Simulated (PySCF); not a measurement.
# Spin-rotation constants: `FC[C@@]12O[C@@H]1CC[C@H]2F`, C6H8F2O

Geometry (Å), atoms numbered from 1 in this order:
```xyz
17

F     2.5073    1.2856   -1.1418
C     2.1545    0.2686   -0.2914
C     0.6735    0.0044   -0.3710
O     0.1932   -0.8709   -1.3526
C     0.0326   -1.2693   -0.0189
C    -1.3415   -1.0036    0.5573
C    -1.6568    0.4259    0.0877
C    -0.3016    1.1283   -0.0409
F     0.0683    1.6791    1.1720
H     2.7210   -0.6169   -0.5950
H     2.4319    0.5878    0.7190
H     0.5968   -2.1383    0.2943
H    -2.0807   -1.7189    0.2016
H    -1.2841   -1.0589    1.6447
H    -2.2985    0.9606    0.7846
H    -2.1321    0.4032   -0.8915
H    -0.2908    1.9452   -0.7680
```

Level of theory: PySCF, GIAO BHandHLYP/pcSseg-1 magnetisability, rotational g tensor and spin-rotation constants, non-relativistic, gas phase. Geometry: GFN2-xTB.

(1) Give the nuclear spin-rotation constants along the inertial axes (H = +C I·J) beside the isotropic shieldings.

Results:

(1) Rotational constants 2.5652, 1.4915, 1.1223 GHz. A star marks the isotopologue with that one atom substituted, in its own axes.
| atom | isotope | Caa (kHz) | Cbb (kHz) | Ccc (kHz) | mean (kHz) | σ (ppm) |
| --- | --- | --- | --- | --- | --- | --- |
| F1 | 19F | 0.219 | 0.219 | 0.333 | 0.257 | 441.6 |
| F9 | 19F | 0.451 | 0.535 | 0.631 | 0.539 | 408.4 |
| H10 | 1H | -0.223 | 0.057 | -0.109 | -0.092 | 27.3 |
| H11 | 1H | -0.250 | -0.033 | -0.012 | -0.099 | 26.5 |
| H12 | 1H | -0.275 | -0.070 | -0.031 | -0.125 | 29.0 |
| H13 | 1H | -0.072 | -0.088 | -0.117 | -0.092 | 29.9 |
| H14 | 1H | -0.255 | -0.137 | -0.005 | -0.133 | 30.2 |
| H15 | 1H | -0.148 | -0.026 | -0.131 | -0.102 | 29.9 |
| H16 | 1H | -0.264 | -0.146 | 0.008 | -0.134 | 30.2 |
| H17 | 1H | -0.170 | -0.126 | 0.021 | -0.092 | 26.6 |
| C2 | 13C* | 0.599 | 0.393 | 0.246 | 0.413 | 103.2 |
| C3 | 13C* | 0.514 | 0.332 | 0.224 | 0.357 | 124.9 |
| O4 | 17O* | -0.029 | -0.110 | -0.182 | -0.107 | 296.1 |
| C5 | 13C* | 0.523 | 0.268 | 0.227 | 0.339 | 132.3 |
| C6 | 13C* | 0.392 | 0.231 | 0.182 | 0.268 | 158.5 |
| C7 | 13C* | 0.359 | 0.242 | 0.206 | 0.269 | 155.1 |
| C8 | 13C* | 0.710 | 0.350 | 0.283 | 0.448 | 93.5 |

For the geometry as given, no vibrational averaging.

The PySCF run behind this (17 atoms in its input) took 43 s on one thread of Arm Neoverse V2, with a peak memory of 0.94 GiB. The host was shared with other jobs, which can slow a run.
